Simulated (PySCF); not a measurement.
**`C(#C)[C@@H]1[SiH2]N[SiH2][C@@H]1F`, C₄H₈FNSi₂**

Cartesian coordinates in Å; atom numbers follow the order of the lines, from 1:
```xyz
16

C     3.069    0.638    0.947
C     2.065    0.317    0.379
C     0.828   -0.062   -0.254
Si   -0.333    1.405   -0.672
N    -1.762    0.422   -0.810
Si   -1.750   -1.167   -0.122
C     0.019   -1.038    0.607
F    -0.113   -0.520    1.895
H     3.956    0.917    1.432
H     1.063   -0.588   -1.186
H    -0.019    2.003   -1.971
H    -0.415    2.389    0.405
H    -2.609    0.809   -1.188
H    -2.732   -1.331    0.945
H    -1.829   -2.200   -1.159
H     0.555   -1.985    0.740
```

Computed, not measured: PySCF 2.14.0, TDDFT BHandHLYP/aug-cc-pVDZ circular dichroism and optical rotation, one conformer, gas phase. Geometry: GFN2-xTB.

The molecule is flexible and this is one conformer; a measurement averages over conformers.

Task: Draw the ECD and absorption spectra from the lowest 8 states, each a Gaussian of half-width 0.25 eV at 1/e height.

Result: 
```csv
E (eV),λ (nm),Δε (L mol⁻¹ cm⁻¹),ε (L mol⁻¹ cm⁻¹)
5.74,216,-0.07,9.15
5.89,210,-0.58,72.1
6.04,205,-2.36,279
6.19,200,-4.72,540
6.34,195,-4.94,620
6.49,191,-4.26,801
6.64,187,-7.35,1520
6.79,183,-16.43,2700
```
Δε uses R in velocity form, ε uses f in length form. Only the states computed contribute, so the short-wavelength end is incomplete.

The PySCF run behind this (16 atoms in its input) took 3.2 min (wall time) on one thread of Arm Neoverse N1, with a peak memory of 1.1 GiB. The host was shared with other jobs.
